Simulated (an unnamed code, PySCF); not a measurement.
System: H$_{4}$S$_{2}$, net charge 1, doublet state. It need not be the lowest isomer of its formula. SMILES: S.[SH2+]
Geometry from a B3LYP-D3(BJ)/def2-TZVP (unnamed code) optimisation:
```xyz
6

S     -0.0036    -0.1427    -1.4247
H      0.9804     0.7780    -1.5092
H     -0.9766     0.7900    -1.5056
S      0.0050     0.1427     1.4247
H      0.9657    -0.8026     1.5058
H     -0.9910    -0.7651     1.5090
```
Charge +1, spin multiplicity 2.

Quantity: vertical ionisation energy (to the singlet state of charge +2; each state is the SCF solution reached for its spin; for the singlet the Hartree-Fock reference is unstable and T1 is 0.018), in eV. Correlated levels leave the core frozen unless marked. UHF or UKS for open shells. Spin-orbit coupling is left out. No relativistic terms. CBS marks a two-point X^-3 extrapolation of the correlation energy; Hartree-Fock from the larger set. The bracket is a focal-point correction in the basis named. The program attaches cautions to a run behind HF/aug-cc-pV(D+d)Z: other roots. The program attaches cautions to a run behind HF/def2-TZVPPD: other roots. The program attaches cautions to a run behind SCS-MP2/aug-cc-pV(D+d)Z: other roots. The program attaches cautions to a run behind SCS-MP2/def2-SVPD: other roots. The program attaches cautions to a run behind SCS-MP2/aug-cc-pV(T+d)Z: other roots. The program attaches cautions to a run behind SCS-MP2/def2-TZVPPD: other roots. The program attaches cautions to a run behind CCSD/aug-cc-pV(D+d)Z: other roots. The program attaches cautions to a run behind CCSD/def2-SVPD: other roots. The program attaches cautions to a run behind CCSD/aug-cc-pV(T+d)Z: other roots. The program attaches cautions to a run behind CCSD/def2-TZVPPD: other roots. The program attaches cautions to a run behind CCSD(T)/def2-SVPD: other roots. The program attaches cautions to a run behind RI-MP2/CBS(aug-cc-pV(T+d)Z,aug-cc-pV(Q+d)Z)+[CCSD(T)-MP2]/aug-cc-pV(D+d)Z: other roots. The program attaches cautions to a run behind RI-MP2/CBS(aug-cc-pV(T+d)Z,aug-cc-pV(Q+d)Z)+[CCSD(T)-MP2]/aug-cc-pV(T+d)Z: other roots.

```json
[
 {"level": "HF/aug-cc-pV(D+d)Z", "program": "unnamed code", "vertical ionisation energy (eV)": "15.50", "minus last row": "0.28"},
 {"level": "HF/def2-TZVPPD", "program": "unnamed code", "vertical ionisation energy (eV)": "15.48", "minus last row": "0.26"},
 {"level": "HF/aug-cc-pV(Q+d)Z", "program": "unnamed code", "vertical ionisation energy (eV)": "15.48", "minus last row": "0.26"},
 {"level": "SVWN5/def2-TZVPD", "program": "unnamed code", "vertical ionisation energy (eV)": "15.41", "minus last row": "0.19"},
 {"level": "PBE/def2-TZVPD", "program": "unnamed code", "vertical ionisation energy (eV)": "15.37", "minus last row": "0.15"},
 {"level": "PBE0/def2-TZVPD", "program": "unnamed code", "vertical ionisation energy (eV)": "15.64", "minus last row": "0.42"},
 {"level": "M06-2X/def2-TZVPD", "program": "PySCF", "vertical ionisation energy (eV)": "15.68", "minus last row": "0.46"},
 {"level": "wB97X-V/def2-TZVPD", "program": "unnamed code", "vertical ionisation energy (eV)": "15.76", "minus last row": "0.54"},
 {"level": "B2PLYP/def2-TZVPD", "program": "unnamed code", "vertical ionisation energy (eV)": "15.43", "minus last row": "0.21"},
 {"level": "RI-MP2/def2-QZVPPD", "program": "unnamed code", "vertical ionisation energy (eV)": "15.42", "minus last row": "0.20"},
 {"level": "SCS-MP2/aug-cc-pV(D+d)Z", "program": "unnamed code", "vertical ionisation energy (eV)": "15.12", "minus last row": "-0.10"},
 {"level": "SCS-MP2/def2-SVPD", "program": "unnamed code", "vertical ionisation energy (eV)": "15.14", "minus last row": "-0.08"},
 {"level": "SCS-MP2/aug-cc-pV(T+d)Z", "program": "unnamed code", "vertical ionisation energy (eV)": "15.23", "minus last row": "0.01"},
 {"level": "SCS-MP2/def2-TZVPPD", "program": "unnamed code", "vertical ionisation energy (eV)": "15.21", "minus last row": "-0.01"},
 {"level": "CCSD/aug-cc-pV(D+d)Z", "program": "unnamed code", "vertical ionisation energy (eV)": "15.15", "minus last row": "-0.07"},
 {"level": "CCSD/def2-SVPD", "program": "unnamed code", "vertical ionisation energy (eV)": "15.15", "minus last row": "-0.07"},
 {"level": "CCSD/aug-cc-pV(T+d)Z", "program": "unnamed code", "vertical ionisation energy (eV)": "15.32", "minus last row": "0.10"},
 {"level": "CCSD/def2-TZVPPD", "program": "unnamed code", "vertical ionisation energy (eV)": "15.30", "minus last row": "0.08"},
 {"level": "CCSD(T)/def2-SVPD", "program": "unnamed code", "vertical ionisation energy (eV)": "14.95", "minus last row": "-0.27"},
 {"level": "RI-MP2/CBS(aug-cc-pV(T+d)Z,aug-cc-pV(Q+d)Z)+[CCSD(T)-MP2]/aug-cc-pV(D+d)Z", "program": "unnamed code", "vertical ionisation energy (eV)": "15.15", "minus last row": "-0.07"},
 {"level": "RI-MP2/CBS(aug-cc-pV(T+d)Z,aug-cc-pV(Q+d)Z)+[CCSD(T)-MP2]/aug-cc-pV(T+d)Z", "program": "unnamed code", "vertical ionisation energy (eV)": "15.22", "minus last row": "0.00"}
]
```

For comparison, minus the highest occupied orbital energy (PySCF): 12.58 eV at TPSSh/def2-TZVPD, 14.30 eV at M06-2X/def2-TZVPD, 12.06 eV at TPSS/def2-TZVPD.
